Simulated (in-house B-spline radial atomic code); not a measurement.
Whole-atom quantities along the 97-electron series, configuration 1s2 2s2 2p6 3s2 3p6 3d10 4s2 4p6 4d10 4f14 5s2 5p6 5d10 5f5/2(6) 5f7/2(5) 6s2 6p6. Breit and QED terms are first order and not part of the total energy; the density at the nucleus is averaged over the nuclear charge. Computed with a B-spline radial code for spherical atoms: Dirac-Hartree-Fock, jj configuration that fills j = l - 1/2 first, finite nuclei.

For ions that NIST doesn't list, the configuration is carried over from the isoelectronic series.

| ion | Z | E/Z² (Eh) | Σ<r²> (bohr²) | n(0)/Z³ (bohr⁻³) | Lamb diamagnetic shielding (ppm) | repulsion over attraction | Breit energy (eV) | vacuum polarisation (eV) |
| --- | --- | --- | --- | --- | --- | --- | --- | --- |
| Es2+ | 99 | -3.4642 | 52.8 | 9.9442 | 16010.8 | 0.13397 | 1303.78 | -338.79 |
| Fm3+ | 100 | -3.4862 | 47.81 | 10.457 | 16318.7 | 0.13284 | 1353.75 | -360.97 |
| Md4+ | 101 | -3.5085 | 43.874 | 11.039 | 16632.6 | 0.13165 | 1405.39 | -384.82 |
| No5+ | 102 | -3.5309 | 40.61 | 11.661 | 16952.6 | 0.13042 | 1458.73 | -410.32 |
| Lr6+ | 103 | -3.5535 | 37.825 | 12.263 | 17278.3 | 0.12916 | 1513.75 | -437.33 |
| Rf7+ | 104 | -3.5763 | 35.405 | 12.97 | 17611.8 | 0.12786 | 1570.66 | -466.52 |
| Db8+ | 105 | -3.5993 | 33.271 | 13.727 | 17952.7 | 0.12654 | 1629.44 | -497.79 |
| Sg9+ | 106 | ? | ? | ? | ? | ? | ? | ? |
| Bh10+ | 107 | -3.646 | 29.661 | 15.408 | 18658.8 | 0.12382 | 1752.97 | -567.26 |
| Hs11+ | 108 | -3.6698 | 28.115 | 16.372 | 19025.4 | 0.12242 | 1817.91 | -606.01 |
| Mt12+ | 109 | -3.6937 | 26.707 | 17.262 | 19399.4 | 0.12102 | 1884.9 | -646.79 |
| Ds13+ | 110 | -3.7179 | 25.418 | 18.262 | 19783.9 | 0.1196 | 1954.22 | -690.83 |
| Rg14+ | 111 | -3.7426 | 24.232 | 19.425 | 20180.5 | 0.11815 | 2026.05 | -738.69 |
| Cn15+ | 112 | -3.7675 | 23.138 | 20.616 | 20587.4 | 0.11669 | 2100.32 | -789.81 |
| Fl17+ | 114 | ? | ? | ? | ? | ? | ? | ? |
| Mc18+ | 115 | -3.8444 | 20.304 | 24.848 | 21885 | 0.11221 | 2339.51 | -968.45 |
| Lv19+ | 116 | ? | ? | ? | ? | ? | ? | ? |
| Ts20+ | 117 | -3.8978 | 18.715 | 28.221 | 22821.2 | 0.10915 | 2513.91 | -1111.87 |
| Og21+ | 118 | -3.9252 | 17.994 | 30.141 | 23314.2 | 0.10759 | 2606.11 | -1192.5 |

Problem. Fill in the row of Sg9+.

Solution. E/Z² (Eh): -3.6226; Σ<r²> (bohr²): 31.37; n(0)/Z³ (bohr⁻³): 14.539; Lamb diamagnetic shielding (ppm): 18301.6; repulsion over attraction: 0.12519; Breit energy (eV): 1690.19; vacuum polarisation (eV): -531.31.

Problem. Fill in the row of Fl17+.

Solution. E/Z² (Eh): -3.8183; Σ<r²> (bohr²): 21.182; n(0)/Z³ (bohr⁻³): 23.292; Lamb diamagnetic shielding (ppm): 21438.4; repulsion over attraction: 0.11372; Breit energy (eV): 2256.88; vacuum polarisation (eV): -904.14.

Problem. Fill in the row of Lv19+.

Solution. E/Z² (Eh): -3.8708; Σ<r²> (bohr²): 19.484; n(0)/Z³ (bohr⁻³): 26.443; Lamb diamagnetic shielding (ppm): 22344.9; repulsion over attraction: 0.11069; Breit energy (eV): 2425.07; vacuum polarisation (eV): -1037.23.

Problem. With what power of Z does the column «vacuum polarisation (eV)» change over this range?

Solution. A fit of the logarithm of its size against log Z from Z = 99 to 118 has slope 7.16.

Time and hardware: 19 timed runs behind this took 0.99 to 3.6 s of wall time each (median 1.7 s), on one thread (processor not recorded).
